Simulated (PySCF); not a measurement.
Unrelated species, one level of theory. Theory: TDDFT CAM-B3LYP/def2-SVPD, vertical, gas phase, core orbitals frozen in the response (PySCF). Geometries: PBE0-D3(BJ)/def2-SVP; one conformer of each isolated species. Triplets are in the Tamm–Dancoff approximation. Ions are computed without counter-ions or solvent.

Question: Rank by computed HOMO energy, lowest first.
A. `C[PH](C)=S`
B. `Cn1nccn1`
C. `C=C[C@H](C)[NH2+]C`
D. `C[NH2+]C1CCC1`
E. `C=C(C(F)(F)F)S(C)(=O)=O`
F. `C=CC(Cl)Cl`
G. `C=C(Cl)CCl`
H. `CO/C=C/C1=CC=CC=C1`

Answer: D (-14.86 eV), C (-13.62 eV), E (-10.30 eV), F (-9.55 eV), G (-9.07 eV), B (-8.94 eV), A (-7.77 eV), H (-7.14 eV).

```
                 SMILES  HOMO (eV)  α (au)  gap (eV)  S1 (eV)  f (S1)  LUMO (eV)    S1 mainly
          C[NH2+]C1CCC1     -14.86    61.6     11.25     8.54   0.006      -3.61    H→L (82%)
     C=C[C@H](C)[NH2+]C     -13.62    66.3     10.05     7.33   0.189      -3.56    H→L (95%)
C=C(C(F)(F)F)S(C)(=O)=O     -10.30    76.4      9.49     6.07   0.006      -0.81    H→L (92%)
             C=CC(Cl)Cl      -9.55    67.0      9.75     6.79   0.006       0.19  H→L+1 (57%)
             C=C(Cl)CCl      -9.07    65.1      9.72     6.55   0.000       0.65  H→L+1 (66%)
               Cn1nccn1      -8.94    54.7      9.90     6.53   0.000       0.95  H-2→L (97%)
             C[PH](C)=S      -7.77    73.6      8.70     5.72   0.001       0.93    H→L (56%)
        CO/C=C/c1ccccc1      -7.14   116.9      7.41     4.77   0.286       0.27    H→L (74%)
```

H and L stand for HOMO and LUMO.

Run times: 8 timed runs behind this (TDDFT CAM-B3LYP/def2-SVPD; inputs of 9 to 20 atoms) needed 18 s to 7.6 min of wall time each (median 84 s), on one thread of various Arm Neoverse processors (where recorded). Some hosts were shared with other jobs, which can slow a run.
